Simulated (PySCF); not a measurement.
The geometry has D5d symmetry (within 0.05 Å) and had no frequency check at the DFT level, so a distortion to lower symmetry isn't ruled out.

Delta-SCF ions had no search for a lower state. Excitations are Tamm–Dancoff values on a coarser integration grid. The basis has no diffuse functions, so Rydberg states are missing or too high.

## C10H10Ca2 with the pieces (SMILES) c1cc[cH-]c1 (charge 0, multiplicity 1)

Computed with CAM-B3LYP-D3(BJ)/def2-SVP // PBE0-D3(BJ)/def2-SVP (PySCF 2.14.0).

HOMO: -5.05 eV
dipole moment: 0.06 D
LUMO: -0.04 eV
HOMO–LUMO gap: 5.01 eV
S1 excitation (TDA): 2.75 eV
S1 oscillator strength: 0.577
brightest of the four lowest singlets (TDA): 2.75 eV
T1 excitation (TDA): 1.45 eV
S1–T1 gap (TDA): 1.30 eV
vertical ionisation energy (Delta-SCF): 5.54 eV
total energy: -1741.6958 Ha
cost: roughly 30 core-minutes

```xyz
22

Ca    -0.0142     0.0157    -1.8724
Ca    -0.0188     0.0172     1.8723
C      1.2122    -0.0032    -4.1980
C      0.3792     1.1424    -4.2157
C     -0.9679     0.7041    -4.2246
C     -0.9674    -0.7125    -4.2124
C      0.3800    -1.1496    -4.1960
H      2.3031    -0.0030    -4.2188
H      0.7161     2.1795    -4.2528
H     -1.8502     1.3445    -4.2700
H     -1.8492    -1.3542    -4.2465
H      0.7177    -2.1870    -4.2149
C      0.9700     0.7100     4.2082
C     -0.3776     1.1464     4.2201
C     -1.2092    -0.0005     4.2171
C     -0.3754    -1.1457     4.2034
C      0.9714    -0.7066     4.1979
H      1.8519     1.3517     4.2384
H     -0.7155     2.1831     4.2613
H     -2.2996    -0.0018     4.2557
H     -0.7112    -2.1835     4.2292
H      1.8545    -1.3470     4.2185
```
